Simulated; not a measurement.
Isomers of CH₃NSSi, relaxed with PBE0-D4/def2-TZVP; electronic energies, one conformer each and not always the lowest. Functionals use def2-TZVPP; CBS adds triple-zeta CCSD(T) − MP2 to the MP2 limit of def2-TZVPP and def2-QZVPP.

**Question.** Order them by energy at frozen-core CCSD(T)/CBS, lowest first. (Estimate.)
A. `N#CS[SiH3]`
B. `N=C1[SiH2]S1`
C. `SC1=N[SiH2]1`

**Answer.** A (0.0 kcal/mol), B (14.2 kcal/mol), C (28.4 kcal/mol).

**Question.** How do MP2/CBS(def2), B2PLYP, PBE-D4, r2SCAN-D4 place them (kcal/mol, against `N#CS[SiH3]`)? (Estimate.)

**Answer.** Computed: 
| isomer | MP2/CBS(def2) | B2PLYP | PBE-D4 | r2SCAN-D4 |
| --- | --- | --- | --- | --- |
| `SC1=N[SiH2]1` | 28.9 | 29.4 | 23.0 | 24.3 |
| `N=C1[SiH2]S1` | 14.9 | 15.5 | 6.6 | 8.5 |

Wall times of runs on species here: PBE0-D4/def2-TZVP vibrational analysis (3 runs), 89 to 98 s each. They ran on 2 threads of various Arm Neoverse and Intel Xeon processors. Shared hosts; development build.
